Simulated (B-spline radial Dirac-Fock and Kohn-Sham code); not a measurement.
## Electron momentum distribution of Fr¹⁷⁺: Compton profiles

System: the Fr¹⁷⁺ ion, configuration [Xe] 4f14 5d2.

Input file task.json (cfg lists n, l and occupation; rrms is the nuclear radius in fm):

```json
{"items": [{
  "Z": 87,
  "q": 17,
  "cfg": [[1, 0, 2], [2, 0, 2], [2, 1, 6], [3, 0, 2], [3, 1, 6], [3, 2, 10], [4, 0, 2], [4, 1, 6], [4, 2, 10], [4, 3, 14], [5, 0, 2], [5, 1, 6], [5, 2, 2]],
  "A": 223,
  "rrms": 5.6951,
  "do": ["scatter"],
  "s": [0.0, 0.05, 0.1, 0.15, 0.2, 0.25, 0.3, 0.35, 0.4, 0.45, 0.5, 0.6, 0.7, 0.8, 0.9, 1.0, 1.1, 1.2, 1.4, 1.6, 1.8, 2.0, 2.5, 3.0, 3.5, 4.0, 5.0, 6.0],
  "pz": [0, 0.1, 0.14, 0.21, 0.3, 0.43, 0.62, 0.9, 1.3, 1.9, 2.7, 3.9, 5.6, 8.0, 12.0, 17.0, 24.0, 35.0, 50.0, 72.0, 100.0],
  "hv_scatter": [2000, 5000, 10000, 17479.3, 30000, 50000, 200000, 1000000]
}]}
```

Command: `python xray_run.py task.json out`

Level of theory: the impulse approximation on relativistic Hartree-Fock (Dirac-Fock) wave functions, averaged over the configuration; a radial finite-basis atomic code. pz is in atomic units of momentum; subshell profiles are per electron, for a selection of subshells; open shells are spread over both j values by their weights.

```csv
pz,J total,J 2p1/2,J 2p3/2,J 4d3/2,J 5d5/2
0,4.767,0.0140,0.0162,0.0644,0.145
0.3,4.749,0.0140,0.0162,0.0644,0.145
0.43,4.730,0.0140,0.0162,0.0644,0.145
0.62,4.689,0.0140,0.0162,0.0644,0.145
0.9,4.599,0.0140,0.0162,0.0644,0.145
1.3,4.407,0.0140,0.0162,0.0644,0.143
1.9,4.005,0.0140,0.0162,0.0643,0.131
2.7,3.406,0.0140,0.0162,0.0635,0.0930
3.9,2.749,0.0140,0.0162,0.0595,0.0324
5.6,2.159,0.0139,0.0162,0.0457,0.00791
8,1.411,0.0139,0.0160,0.0216,0.00638
12,0.7306,0.0135,0.0153,0.00393,0.00123
17,0.3881,0.0124,0.0136,0.00238,0.000496
24,0.1867,0.0100,0.0101,0.00159,0.000345
35,0.07477,0.00592,0.00509,0.000384,7.92e-05
50,0.02852,0.00244,0.00166,5.02e-05,9.32e-06
72,0.01023,0.000659,0.000328,4.03e-06,< 1e-6
100,0.003886,0.000157,5.49e-05,< 1e-6,< 1e-6
```

J(0) = 4.767. The 5p3/2 subshell gives the largest part, 15 %.

Mean momentum ⟨p⟩ by subshell (a.u.): 1s1/2 100, 2s1/2 35.7, 2p1/2 46.6, 2p3/2 38.7, 3s1/2 17.9, 3p1/2 21.3, 3p3/2 18.9, 3d3/2 22.7, 3d5/2 22.0, 4s1/2 9.47, 4p1/2 10.7, 4p3/2 9.69, 4d3/2 10.8, 4d5/2 10.5, 4f5/2 11.4, 4f7/2 11.2, 5s1/2 4.82, 5p1/2 5.23, 5p3/2 4.85, 5d3/2 5.10, 5d5/2 5.00.

Values without a named source are computed, but for edge energies of neutral atoms, which are taken from tables.
